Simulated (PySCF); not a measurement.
C₃H₃Br.
Numbering: `[CH2:1]=[C:2]=[CH:3][Br:4]` (hydrogens: H5, H6 on C1; H7 on C3)

Computed, not measured: PBE0-D3(BJ)/def2-SVP geometry optimisation, gas phase in PySCF 2.14.0.

Problem. List the bond lengths and angles at this level.

Solution. 
```
        bond  length (Å)
       C1=C2       1.307
       C2=C3       1.305
      C3–Br4       1.890
C1–H5, C1–H6       1.096
       C3–H7       1.093
```

Bonds in one row agree within 0.01 Å and their mean is given. A selection of angles:
```
    angle  degrees
 C2–C1–H5    121.1
 H5–C1–H6    117.6
 C1–C2–C3    179.7
C2–C3–Br4    122.8
 C2–C3–H7    123.4
Br4–C3–H7    113.8
```

The 4 heavy atoms lie in one plane (0.001 Å rms).

Point group: Cs (tolerance 0.08 Å). PBE0-D3(BJ)/def2-SVP frequencies: not computed here.

Time: 17 s; peak memory 0.37 GiB. Hardware: one thread, Arm Neoverse V1 (aarch64), shared host with 32 logical CPUs at a one-minute load of 10. This is the geometry optimisation.
